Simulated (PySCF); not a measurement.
3-ethynylthiophene (C6H4S), SMILES c1(C#C)cscc1. Atoms are numbered in the order given.

```xyz
11

C      0.1478    -3.3068     0.0000
C      0.0679    -2.0954     0.0000
C     -0.0392    -0.6735     0.0000
C     -1.2889     0.0437     0.0000
C     -1.1180     1.4010     0.0000
S      0.5584     1.8381     0.0000
C      1.0453     0.1861     0.0000
H      0.2211    -4.3776     0.0000
H     -2.2597    -0.4514     0.0000
H     -1.8843     2.1744     0.0000
H      2.0987    -0.0865     0.0000
```
Charge 0, spin multiplicity 1.

Coordinates come from a B3LYP-D3(BJ)/def2-SVP optimisation.

Method: PySCF with B3LYP/def2-TZVP.

ESP charges are fitted to the potential on shells at 1.4 to 2.0 van der Waals radii. Atomic charges (e):

```csv
atom,Löwdin,Mulliken,IAO,meta-Löwdin,ESP fit
C1,-0.09,…,-0.24,-0.21,-0.39
C2,-0.07,…,-0.02,-0.03,-0.13
C3,-0.20,0.02,-0.03,-0.02,0.38
C4,-0.15,-0.23,-0.16,-0.13,-0.29
C5,-0.39,…,-0.32,-0.26,-0.22
S6,0.71,0.08,0.38,0.32,0.08
C7,-0.35,-0.20,-0.31,-0.26,-0.37
H8,0.13,0.19,0.20,0.17,0.30
H9,0.15,0.13,0.16,0.13,0.20
H10,0.13,…,0.17,0.14,0.21
H11,0.13,…,0.18,0.15,0.24
```

Question: Some entries are withheld; supply them. (Estimate from the structure and the level; the computed values follow.)

Answer: 
- C1, Mulliken: -0.13
- C2, Mulliken: -0.01
- C5, Mulliken: -0.13
- H10, Mulliken: 0.14
- H11, Mulliken: 0.15

Question: Give the Mayer and Wiberg (Löwdin basis) orders of the bonds. (Estimate from the structure and the level; the computed values follow.)

Answer: 
```json
[
 {"bond": "C1–C2", "Mayer": "2.85", "Wiberg": "2.89"},
 {"bond": "C2–C3", "Mayer": "1.15", "Wiberg": "1.28"},
 {"bond": "C3–C4", "Mayer": "1.19", "Wiberg": "1.31"},
 {"bond": "C4–C5", "Mayer": "1.69", "Wiberg": "1.83"},
 {"bond": "C5–S6", "Mayer": "1.23", "Wiberg": "1.54"},
 {"bond": "C3–C7", "Mayer": "1.55", "Wiberg": "1.63"},
 {"bond": "S6–C7", "Mayer": "1.32", "Wiberg": "1.58"},
 {"bond": "C1–H8", "Mayer": "0.91", "Wiberg": "0.92"},
 {"bond": "C4–H9", "Mayer": "0.95", "Wiberg": "0.83"},
 {"bond": "C5–H10", "Mayer": "0.94", "Wiberg": "0.88"},
 {"bond": "C7–H11", "Mayer": "0.93", "Wiberg": "0.87"}
]
```
